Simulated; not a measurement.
The numbers below are computed, except where a source is named.
Lr6+, configuration [Rn] 5f11.

Level of theory: Dirac Kohn-Sham, BLYP, spin-unpolarised, spherical densities, finite nucleus; open shells fill j = l - 1/2 first; Fermi nuclear charge, rms radius 5.95 fm (estimated from 0.836 A^(1/3) + 0.57 fm) (a radial shooting solver on a logarithmic mesh with Libxc functionals).

Energy parts (Ry):
total: -75439.1307
kinetic: 99296.8643
electron-nucleus: -200586.4780
Hartree: 27035.7883
exchange-correlation: -1185.3054

Orbitals (lengths in bohr, moments of r in powers of bohr; r(max) is where P^2 peaks; r(90%) holds 90 % of the orbital's charge):
orbital,occ.,eigenvalue (Ry),<r^4>,r(max),r(90%),<r^2>,small-component weight
1s1/2,2,-11270.88,1.047e-07,0.006496,0.0215,0.0001871,1.67e-01
2s1/2,2,-2206.978,0.00001331,0.04045,0.0752,0.002700,4.03e-02
2p1/2,2,-2141.083,7.269e-06,0.02771,0.0643,0.001800,4.06e-02
2p3/2,4,-1638.993,0.00001720,0.03820,0.0801,0.002952,3.25e-02
3s1/2,2,-581.0643,0.0004737,0.1151,0.183,0.01760,1.40e-02
3p1/2,2,-549.8889,0.0003908,0.1056,0.175,0.01557,1.41e-02
3p3/2,4,-430.8472,0.0007286,0.1261,0.204,0.02156,1.16e-02
3d3/2,4,-381.8583,0.0004474,0.09606,0.181,0.01594,1.15e-02
3d5/2,6,-359.5476,0.0005292,0.1013,0.189,0.01750,1.10e-02
4s1/2,2,-161.9412,0.009118,0.2550,0.381,0.07984,5.32e-03
4p1/2,2,-147.2036,0.008983,0.2498,0.380,0.07834,5.23e-03
4p3/2,4,-114.4525,0.01552,0.2882,0.435,0.1035,4.30e-03
4d3/2,4,-91.26725,0.01526,0.2745,0.435,0.1000,4.08e-03
4d5/2,6,-85.56078,0.01757,0.2850,0.451,0.1075,3.87e-03
4f5/2,6,-55.01610,0.01572,0.2363,0.440,0.09564,3.53e-03
4f7/2,8,-53.40253,0.01679,0.2408,0.447,0.09905,3.44e-03
5s1/2,2,-42.70777,0.1432,0.5153,0.754,0.3206,1.90e-03
5p1/2,2,-36.47183,0.1623,0.5239,0.779,0.3386,1.79e-03
5p3/2,4,-27.71619,0.2822,0.5990,0.895,0.4464,1.44e-03
5d3/2,4,-18.57317,0.4112,0.6291,0.986,0.5266,1.21e-03
5d5/2,6,-17.27628,0.4796,0.6519,1.02,0.5684,1.14e-03
6s1/2,2,-10.89402,2.843,1.055,1.59,1.424,5.11e-04
6p1/2,2,-8.85352,3.989,1.124,1.74,1.672,4.35e-04
6p3/2,4,-7.18895,7.336,1.309,2.03,2.273,3.23e-04
5f5/2,6,-6.95145,1.554,0.7421,1.37,0.9422,7.16e-04
5f7/2,5,-6.72689,1.708,0.7565,1.41,0.9865,6.87e-04
6d3/2,0,-4.73648,18.05,1.580,2.55,3.517,2.07e-04
6d5/2,0,-4.56591,20.76,1.644,2.64,3.781,1.93e-04
7s1/2,0,-4.29071,50.14,2.248,3.26,6.097,1.38e-04

The highest occupied level is 5f7/2 at -91.524 eV. The density falls to 0.001 e/bohr^3 at r = 2.88 bohr. The electron density at the nucleus is 1.575e+07 e/bohr^3. Summed over all electrons, <r^2> = 37.97 bohr^2, which gives a Langevin (diamagnetic) susceptibility term of -30.1 x 10^-6 cm^3/mol.

Cost: the run behind this took 0.22 s on one thread (processor not recorded).
